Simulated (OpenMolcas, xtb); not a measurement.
How methods differ on CH8BNSi (SMILES BN(C)[SiH3])

The species is CH8BNSi (12 atoms), meant as a singlet with charge 0. As SMILES, `BN(C)[SiH3]`. Geometry: relaxed at PBE0-D4/def2-TZVP.

```xyz
12

B     0.8898    0.8336    1.1042
N     0.0708    0.1363    0.2150
C    -1.3626   -0.0095    0.4406
Si    0.6929   -0.6178   -1.2373
H     2.0610    0.9241    0.8727
H     0.4048    1.3288    2.0834
H    -1.6434    0.4944    1.3654
H    -1.9380    0.4280   -0.3816
H    -1.6441   -1.0645    0.5209
H     0.3976   -2.0761   -1.2005
H     2.1502   -0.3832   -1.3249
H    -0.0022   -0.0492   -2.4241
```

Each level gives the dipole moment (D). The values are calculated.

| level | kind | program | value (D) | CPU time |
| --- | --- | --- | --- | --- |
| GFN0-xTB | semi-empirical | xtb | 1.36 | — |
| HF/6-31G* (spherical functions) | Hartree–Fock | OpenMolcas | 1.27 | 9.1 s |
| SVWN5/6-31G* (spherical functions) | LDA | OpenMolcas | 1.72 | 42 s |
| BLYP/6-31G* (spherical functions) | GGA | OpenMolcas | 1.63 | 52 s |
| TPSS/6-31G* (spherical functions) | meta-GGA | OpenMolcas | 1.63 | 61 s |
| B3LYP/6-31G* (spherical functions) | global hybrid | OpenMolcas | 1.56 | 51 s |
| PBE0/6-31G* (spherical functions) | global hybrid | OpenMolcas | 1.56 | 51 s |

The values span 1.27 to 1.72 D. Magnitudes only. Times are those of the runs behind each value, whatever else they computed, on shared processors of several kinds: orders of magnitude only.

Hardware for the timed runs behind this: one thread of AMD EPYC 7R43 (Zen 3). The hosts were shared with other jobs.
